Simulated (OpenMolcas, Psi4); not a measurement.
## CH6AlNO: a line through the functionals

CH6AlNO: 10 atoms, total charge 0, spin state singlet. As SMILES, `[CH3][Al]([NH2])[OH]`. The shape is that of a PBE0-D4/def2-TZVP optimisation. This is one conformer, not always the lowest.

The HOMO–LUMO gap y, in eV, basis 6-31G(d); a is the functional's share of exact exchange. Programs: OpenMolcas 26.06, Psi4 1.11.

| functional | program | a | y (eV) |
| --- | --- | --- | --- |
| PBE | OpenMolcas | 0 | 5.19 |
| TPSS | OpenMolcas | 0 | 5.50 |
| B3LYP | Psi4 | 0.2 | ? |
| PBE0 | Psi4 | 0.25 | 7.53 |
| BHLYP | Psi4 | 0.5 | 9.61 |

**Question.** Fit y = c + s·a to the known rows and predict B3LYP.

**Answer.** 
1. Means of the 4 rows: a = 0.1875, y = 6.957.
2. Σ(Δa)² = 0.17188, Σ(Δa·Δy) = 1.4694, so the slope is 1.4694/0.17188 = 8.549.
3. Intercept: 6.957 − (8.549) × 0.1875 = 5.354. The largest residual of the fit is 0.16.
4. B3LYP: 5.354 + (8.549) × 0.2 = 7.06 eV.

The run gave 6.93 eV, so the prediction is off by +0.13 eV, within the largest residual. Exact exchange lowers occupied levels and raises empty ones. The rows mix families of semi-local functionals, which the line can't see.

Wall-clock times with 10 atoms in the input: Psi4 (3 runs), 9.3 to 14 s each on one thread of Intel Xeon 6975P-C (Granite Rapids). The times give a sense of scale. The hosts were shared with other jobs, which can slow a run.
